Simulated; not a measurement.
The numbers below are computed, except where a source is named.
Task: The fermium ion Fm12+ is in [Hg] 5f6 6p2. Level of theory: scalar-relativistic Kohn-Sham, BLYP, spin-polarised, spherical densities, finite nucleus; Fermi nuclear charge, rms radius of each element as measured or else 0.836 A^(1/3) + 0.57 fm (a radial shooting solver on a logarithmic mesh with Libxc functionals). Open shells are filled with parallel spins first. One electron is removed from 6p, 5d, 6s, 5f in turn, with full relaxation. Which removal costs least, and what does each cost?

Result: 6p 210.84 eV; 5f 218.59 eV; 6s 253.95 eV; 5d 355.67 eV. The 6p electron leaves first.

Timing: 5 timed runs behind this took 0.4 to 0.42 s of wall time each (median 0.41 s), on one thread (processor not recorded).
